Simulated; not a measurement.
Geometry optimisation, DFT PBEsol, scalar-relativistic, plane waves, PAW.

Input file:

```yaml
crystal:
  lattice:
    - [7.67918, 0.0, 0.0]
    - [0.0, 7.67918, 0.0]
    - [0.0, 0.0, 20.79802]
  atoms:
    - { symbol: H, position: [0.40939201, 0.0, 0.0480815] }
    - { symbol: H, position: [0.09060797, 0.0, 0.0480815] }
    - { symbol: H, position: [0.90939198, 0.0, 0.0480815] }
    - { symbol: H, position: [0.59060795, 0.0, 0.0480815] }
    - { symbol: H, position: [0.40939201, 0.49999998, 0.0480815] }
    - { symbol: H, position: [0.09060797, 0.49999998, 0.0480815] }
    - { symbol: H, position: [0.90939198, 0.49999998, 0.0480815] }
    - { symbol: H, position: [0.59060795, 0.49999998, 0.0480815] }
    - { symbol: Si, position: [0.24999999, 0.0, 0.08969604] }
    - { symbol: Si, position: [0.74999997, 0.0, 0.08969604] }
    - { symbol: Si, position: [0.24999999, 0.49999998, 0.08969604] }
    - { symbol: Si, position: [0.74999997, 0.49999998, 0.08969604] }
    - { symbol: Si, position: [0.24999999, 0.24999999, 0.15496667] }
    - { symbol: Si, position: [0.74999997, 0.24999999, 0.15496667] }
    - { symbol: Si, position: [0.24999999, 0.74999997, 0.15496667] }
    - { symbol: Si, position: [0.74999997, 0.74999997, 0.15496667] }
    - { symbol: Si, position: [0.0, 0.24999999, 0.22023731] }
    - { symbol: Si, position: [0.49999998, 0.24999999, 0.22023731] }
    - { symbol: Si, position: [0.0, 0.74999997, 0.22023731] }
    - { symbol: Si, position: [0.49999998, 0.74999997, 0.22023731] }
    - { symbol: Si, position: [0.0, 0.0, 0.28550795] }
    - { symbol: Si, position: [0.49999998, 0.0, 0.28550795] }
    - { symbol: Si, position: [0.0, 0.49999998, 0.28550795] }
    - { symbol: Si, position: [0.49999998, 0.49999998, 0.28550795] }
    - { symbol: Si, position: [0.24999999, 0.09690689, 0.34597043] }
    - { symbol: Si, position: [0.74999997, 0.09690689, 0.34597043] }
    - { symbol: Si, position: [0.24999999, 0.40309309, 0.34597043] }
    - { symbol: Si, position: [0.74999997, 0.40309309, 0.34597043] }
    - { symbol: F, position: [0.74999997, 0.01920551, 0.42302199] }
    - { symbol: F, position: [0.24999999, 0.48079447, 0.42302199] }
    - { symbol: F, position: [0.74999997, 0.48079447, 0.42302199] }
    - { symbol: F, position: [1.4210206, 0.6551644, 0.40811672] }
basis:
  ecutwfc: 420.0
kpoints:
  mp_grid: { grid: [2, 2, 1] }
hamiltonian:
  xc: pbesol
  pseudopotentials: { kind: paw, paw: { folder: soft_1 } }
scf:
  occupations: { method: gaussian, width: 0.02 }
  lower_state_search: "off"
relax:
  f_tol: 0.03
  max_steps: 60
  adjacent_minimum: "off"
  constraints: [{ sites: [0, 1, 2, 3, 4, 5, 6, 7, 8, 9, 10, 11] }]
output:
  write_density: true
  write_potential: true
  elf: true
  volumetric_format: npy
```

Launched with:

```bash
$ dft run input.yaml --threads 2 --pin off --max-ram 5120MiB --backend cpu --events-out ev --progress --plain --runs-dir out
```

Problem. Where does it end, and by what steps?

Solution. The run converged. Limits of this set-up: thin slab, slab without dipole correction, open-shell adsorbate without spin, PAW files made for another functional. After 13 steps the energy has fallen by 4.185 eV; F32 moved furthest, 1.02 Å. Joined: Si24–F32 (2.88 → 1.67 Å).

```
step  energy less start (eV)  largest force component (eV/Å)  accepted
   0                  0.0000                           3.243       yes
   1                 -1.4883                           2.466       yes
   2                 -2.4618                           1.885       yes
   3                 -3.0568                           1.591       yes
   4                 -3.4749                           1.027       yes
   5                 -3.7088                           0.615       yes
   6                 -3.8274                           0.544       yes
   7                 -3.9743                           0.267       yes
   8                 -4.0513                           0.496       yes
   9                 -4.1355                           0.324       yes
  10                 -4.1781                           0.106       yes
  11                 -4.1728                           0.195        no
  12                 -4.1843                           0.034       yes
  13                 -4.1846                           0.029       yes
```

```xyz
32
Lattice="7.6792 0.0000 0.0000 0.0000 7.6792 0.0000 0.0000 0.0000 20.7980" Properties=species:S:1:pos:R:3
H 3.144 0.000 1.000
H 0.696 0.000 1.000
H 6.983 0.000 1.000
H 4.535 0.000 1.000
H 3.144 3.840 1.000
H 0.696 3.840 1.000
H 6.983 3.840 1.000
H 4.535 3.840 1.000
Si 1.920 0.000 1.865
Si 5.759 0.000 1.865
Si 1.920 3.840 1.865
Si 5.759 3.840 1.865
Si 2.116 1.941 3.176
Si 5.800 1.911 3.186
Si 1.871 5.759 3.236
Si 5.689 5.752 3.219
Si 0.134 1.947 4.450
Si 3.962 2.270 4.617
Si -0.086 5.762 4.581
Si 3.775 5.770 4.610
Si -0.320 0.034 5.878
Si 3.691 0.173 5.672
Si -0.163 3.800 5.861
Si 3.703 4.313 6.467
Si 1.681 0.917 6.506
Si 5.448 0.799 7.070
Si 1.722 3.214 7.099
Si 5.627 3.182 7.125
F 5.543 0.207 8.564
F 1.567 3.364 8.698
F 6.002 3.527 8.665
F 11.257 5.490 7.648
```

Run time: 3.4 min on 2 threads of Arm Neoverse V1, on a shared host, peak memory 1.7 GiB.
